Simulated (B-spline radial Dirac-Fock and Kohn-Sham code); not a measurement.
# Dipole and non-dipole photoemission parameters of Mc 4p1/2

System: the free moscovium atom, configuration [Rn] 5f14 6d10 7s2 7p3 (predicted ground configuration); threshold 3121.7 eV (orbital energy of the model). Level of theory: Dirac-Hartree-Slater photoionisation with a Latter tail; cross sections with all multipoles, angular parameters from the dipole term and its interference with E2; a radial atomic solver.

Input of the calculation (task.json; shells as n, l, electrons):

```json
{"items": [{
  "Z": 115,
  "q": 0,
  "cfg": [[1, 0, 2], [2, 0, 2], [2, 1, 6], [3, 0, 2], [3, 1, 6], [3, 2, 10], [4, 0, 2], [4, 1, 6], [4, 2, 10], [4, 3, 14], [5, 0, 2], [5, 1, 6], [5, 2, 10], [5, 3, 14], [6, 0, 2], [6, 1, 6], [6, 2, 10], [7, 0, 2], [7, 1, 3]],
  "A": 290,
  "rrms": 6.1036,
  "do": "xps",
  "hv": [50.3, 59.6, 63.4, 77.7, 87.3, 89.0, 98.4, 128.0, 150, 200, 279.0, 380.0, 483.0, 600, 626.0, 631.0, 1253.6, 1350.0, 1420.0, 1700.0, 2000, 3020.0, 3240.0, 5414.7, 5990.0, 6000, 6630.0, 15000]
}]}
```

Run with: `python xray2_run.py task.json out`

For linearly polarised light dσ/dΩ = σ/(4π) [1 + β P₂(cos θ) + (δ + γ cos²θ) sin θ cos φ], with θ from the polarisation vector and φ the angle between the beam and the projection of the electron momentum on the plane normal to the polarisation.

| hν (eV) | σ (kb) | β | γ | δ |
| --- | --- | --- | --- | --- |
| 3240 | 5.00 | -0.646 | -1.457 | 0.609 |
| 5414.7 | ? | ? | ? | ? |
| 5990 | 4.13 | 1.245 | 1.350 | -0.058 |
| 6000 | 4.13 | 1.247 | 1.346 | -0.058 |
| 6630 | 3.84 | 1.359 | 1.116 | -0.062 |
| 15000 | 1.48 | 1.663 | 0.065 | -0.035 |

Q: Give the values at Cr Kα (5414.7 eV).

A: σ = 4.37 kb, β = 1.097, γ = 1.554, δ = -0.046.
